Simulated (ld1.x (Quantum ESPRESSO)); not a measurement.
**Building the ultrasoft potential for francium (LDA (PZ), scalar-relativistic).**

ld1.x (Quantum ESPRESSO) 7.5 input, shortened:

```
&input
   title='Fr', zed=87., rel=1, dft='PZ', iswitch=3,
   config='[Rn] 5f-2 6d0 7s1 7p0'
 /
 &inputp
   pseudotype=3, tm=.true., lloc=-1, rcloc=2.35,
   nlcc=.false.
 /
8
6S  1  0   2.00   0.00  2.25  2.75  0.0
7S  2  0   1.00   0.00  2.25  2.75  0.0
6P  2  1   6.00   0.00  2.95  3.70  0.0
7P  3  1   0.00   0.00  2.95  3.70  0.0
6D  3  2   0.00   0.00  3.55  4.80  0.0
6D  3  2   0.00   0.35  3.55  4.80  0.0
5F  4  3  -2.00   0.45  3.35  3.85  0.0
5F  4  3  -2.00   2.15  3.35  3.85  0.0
 &test
   configts(1)='6s2 6p6 6d0 7s1 7p0'
 /
```

(1) Is the overlap operator S = 1 + Σ q|β⟩⟨β| positive definite (Bessel basis up to 400 Ry)?

## Answers

(1) No: its lowest eigenvalue is -0.255, in the p channel, so the generalised eigenproblem breaks down once the basis is large enough.

Test run stopped at test 1 of 9 (negative rho).

A Bessel basis up to 400 Ry misses an occupied level by 0.53 Ry, so cutoffs and ghosts were not judged. Its overlap operator is not positive definite in a basis up to 400 Ry (lowest eigenvalue p -0.26), so the file is unfit for use: the generalised eigenproblem breaks down once the basis is large enough, and its test numbers describe a broken file. The potential misses its own reference levels by up to 0.6 eV.

The run behind this took 2 s of wall time on one thread (processor not recorded).
